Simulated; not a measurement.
Results of a calculation; reference values are marked as such.
Problem. The mean radii <r> (bohr) of the occupied orbitals of an atom or ion are listed with their occupations. Level of theory: scalar-relativistic Kohn-Sham, exchange-only B88, spin-polarised, spherical densities, finite nucleus; Fermi nuclear charge, rms radius of each element as measured or else 0.836 A^(1/3) + 0.57 fm (a radial shooting solver on a logarithmic mesh with Libxc functionals).

| orbital | occ. | <r> |
|---|---|---|
| 1s down | 1 | 0.01410 |
| 1s up | 1 | 0.01410 |
| 2s up | 1 | 0.05923 |
| 2s down | 1 | 0.05923 |
| 2p up | 3 | 0.05486 |
| 2p down | 3 | 0.05486 |
| 3s up | 1 | 0.1528 |
| 3s down | 1 | 0.1528 |
| 3p up | 3 | 0.1565 |
| 3p down | 3 | 0.1565 |
| 3d up | 5 | 0.1422 |
| 3d down | 5 | 0.1422 |
| 4s up | 1 | 0.3318 |
| 4s down | 1 | 0.3318 |
| 4p up | 3 | 0.3565 |
| 4p down | 3 | 0.3565 |
| 4d up | 5 | 0.3707 |
| 4d down | 5 | 0.3707 |
| 4f up | 7 | 0.3703 |
| 4f down | 7 | 0.3703 |
| 5s up | 1 | 0.6980 |
| 5s down | 1 | 0.6976 |
| 5p up | 3 | 0.7860 |
| 5p down | 3 | 0.7854 |
| 5d up | 5 | 0.9332 |
| 5d down | 5 | 0.9319 |
| 6s up | 1 | 1.553 |
| 6s down | 1 | 1.549 |
| 6p up | 3 | 1.907 |
| 6p down | 3 | 1.897 |
| 6d up | 1 | 2.913 |
| 5f up | 1 | 1.686 |

Name the element and its charge. Open shells, if any, are filled with parallel spins first.

Solution. Z = 90, thorium, charge +2: Th2+ in [Rn] 5f1 6d1. The 1s radius gives Z: for a bare nucleus <r> = (2 gamma + 1)/(2Z) with gamma = sqrt(1 - (Z/c)^2), 0.01393 bohr for Z = 90, and screening makes it slightly larger (0.01410 here). The occupations add up to 88, and the charge is Z minus that.

Timing: the calculation behind this took 0.39 s of wall time on one thread (processor not recorded).
